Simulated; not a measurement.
Reactions of C6H12, SMILES `CCC=CCC`.

Computed with an electronic-structure code on PBE0-D4/def2-TZVP structures; ΔE is electronic, products minus reactants. CCSD(T)/CBS adds triple-zeta CCSD(T) − MP2 to the extrapolated MP2 energy (def2 sets, frozen cores). This one scheme is used for every species. Double bonds are as drawn, so ΔE can hold a change between cis and trans. Functionals use def2-TZVPP. B3LYP here is the variant with VWN-RPA as its local correlation; programs differ in this. Each species was taken in one conformer, which may not be the lowest.

```json
{"reaction": "`CC/C=C/CC` → `C/C=C/CCC`", "B3LYP-D4 (kJ/mol)": "-1", "PBE-D4 (kJ/mol)": "-1", "ωB97M-V (kJ/mol)": "-2", "CCSD(T)/CBS(def2) (kJ/mol)": "-1"}
{"reaction": "`CC/C=C/CC` + NH₃ → `CC/C=C/N` + ethane", "B3LYP-D4 (kJ/mol)": "11", "PBE-D4 (kJ/mol)": "8", "ωB97M-V (kJ/mol)": "16", "CCSD(T)/CBS(def2) (kJ/mol)": "23"}
{"reaction": "`CC/C=C/CC` → `C=CCC(C)C`", "B3LYP-D4 (kJ/mol)": "9", "PBE-D4 (kJ/mol)": "10", "ωB97M-V (kJ/mol)": "6", "CCSD(T)/CBS(def2) (kJ/mol)": "4"}
{"reaction": "`CC/C=C/CC` + `CCSS` → `CCSSCC` + `C=CCC`", "B3LYP-D4 (kJ/mol)": "0", "PBE-D4 (kJ/mol)": "-1", "ωB97M-V (kJ/mol)": "2", "CCSD(T)/CBS(def2) (kJ/mol)": "0"}
{"reaction": "`CC/C=C/CC` → `C=CC(C)CC`", "B3LYP-D4 (kJ/mol)": "7", "PBE-D4 (kJ/mol)": "8", "ωB97M-V (kJ/mol)": "3", "CCSD(T)/CBS(def2) (kJ/mol)": "2"}
{"reaction": "`CC/C=C/CC` + `FBS` → `CCB(F)S` + `C=CCC`", "B3LYP-D4 (kJ/mol)": "-34", "PBE-D4 (kJ/mol)": "-34", "ωB97M-V (kJ/mol)": "-36", "CCSD(T)/CBS(def2) (kJ/mol)": "-33"}
```

Largest T1 diagnostic: 0.014, for `FBS`.

Wall times of runs on species here (4 to 18 atoms): PBE-D4/def2-TZVPP single point (12 runs), 0.7 to 13 s each on 2 to 4 threads, plus one NVIDIA H100 GPU for 5 of the runs; PBE0-D4/def2-TZVP vibrational analysis (7 runs), 7.5 s to 3.1 min each on 2 to 4 threads, plus one NVIDIA H100 GPU for one of the runs. They ran on various AMD EPYC and Arm Neoverse processors (where recorded). Some hosts and some GPUs were shared, so the times are rough. The program was a development build.
